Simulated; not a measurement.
`[BH2][Zn][F]` + `OB[SiH3]` → `BOB[SiH3]` + `[F][ZnH]` at 700 K and 1 bar (cleavage of the B–Zn bond).

Isolated molecules relaxed with PBE0-D4/def2-TZVP; ΔE leaves out vibrations. CBS: MP2 limit from def2 TZ/QZ plus the TZ coupled-cluster correction, frozen cores. Scalar relativity is left out up to krypton. One conformer a species, not always the lowest.

```csv
species,CCSD(T)/CBS energy (Eh),H − E (kJ/mol),S (J/(mol·K))
`[BH2][Zn][F]`,-1904.16040,101.9,347.4
`OB[SiH3]`,-392.07510,194.9,384.0
`BOB[SiH3]`,-417.48760,239.4,450.0
`[F][ZnH]`,-1878.79355,52.0,275.4
```

H − E and S are ideal-gas, rigid-rotor, harmonic terms from PBE0-D4/def2-TZVP, for one conformer and one mirror image of each species. 1 Eh = 2625.50 kJ/mol, R = 8.31446 J/(mol·K).

**Question.** By hand: ΔE, ΔH, ΔS and ΔG.

**Answer.** ΔE = (-417.48760) + (-1878.79355) − (-1904.16040) − (-392.07510) = -0.04565 Eh = -119.9 kJ/mol. Δ(H − E) = 239.4 + 52.0 − 101.9 − 194.9 = -5.4, so ΔH = -125.3 kJ/mol. ΔS = 450.0 + 275.4 − 347.4 − 384.0 = -6.0 J/(mol·K). ΔG = -125.3 − 700 × (-6.0)/1000 = -121.1 kJ/mol.

**Question.** By hand: the equilibrium constant, and the temperature at which ΔG would vanish if ΔH and ΔS stayed fixed.

**Answer.** log₁₀ K = −ΔG/(RT ln 10) = 9.0. ΔG = 0 at ΔH/ΔS = 20883 K, far beyond where these terms or the molecules hold.

The number of gas molecules stays the same, so ΔS is small and ΔH decides. A doubt of 5 kJ/mol in ΔE shifts log₁₀ K by 0.4 here. Other conformers and mirror images would add mixing entropy, several J/(mol·K) or more a flexible species. Modes under 60 cm⁻¹, often nearly free rotors, make the harmonic entropy too high. These are equilibria of isolated gas molecules and say nothing of rates. Largest T1 diagnostic: 0.018 (customary marks: 0.02 for closed shells, 0.045 for open ones).

Wall times of runs on species here (3 to 10 atoms): PBE0-D4/def2-TZVP relaxation (4 runs), 4.9 to 62 s each; PBE0-D4/def2-TZVP vibrational analysis (4 runs), 9.5 s to 2.1 min each. They ran on 2 threads of various AMD EPYC and Arm Neoverse processors. The hosts were shared, so the times are rough. The program was a development build.
